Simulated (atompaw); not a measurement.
**PBEsol PAW (atompaw) dataset for W (Z = 74), scalar-relativistic all-electron reference.**

atompaw 4.2.0.5 input, output lines left out:

```
W 74
GGA-PBESOL scalarrelativistic loggrid 2001 logderivrange -2 5 176
6 6 5 4 0 0
6 0 1.5
6 1 0.5
5 2 4
0 0 0
c
c
c
c
c
v
c
c
c
c
v
c
c
v
c
2
2.60 2.25 2.20 1.55
y
0.1
n
y
0.3
n
y
2.7
n
custom polynom gramschmidtortho gaussian
bessel
2.15
2.15
2.60
2.60
2.60
2.60
```

Question: Estimate the cutoffs (Ry, on a coarse ladder) from which the occupation-weighted sum of valence levels, in a spherical-Bessel basis at the reference potential, stays within 10 and 1 mRy of its value at 400 Ry.

Answer: 15 Ry and 25 Ry.

Question: What does a ghost test show?

Answer: Ghost states, extra bound levels that the all-electron valence spectrum of the same l lacks: s at -79.1 eV, p at -50.3 eV. A true bound ghost makes a file unfit for plane-wave use.

Question: Is the overlap operator S = 1 + Σ q|β⟩⟨β| positive definite (Bessel basis up to 400 Ry)?

Answer: Yes: its lowest eigenvalue is 0.58 (s channel).

Question: Which valence shell sets the plane-wave cutoff?

Answer: 5d: its level needs 15 Ry to come within 1 mRy, against 12 Ry for 6s.

Cost: the atompaw run behind this took 20 s (wall time) on one thread (processor not recorded).
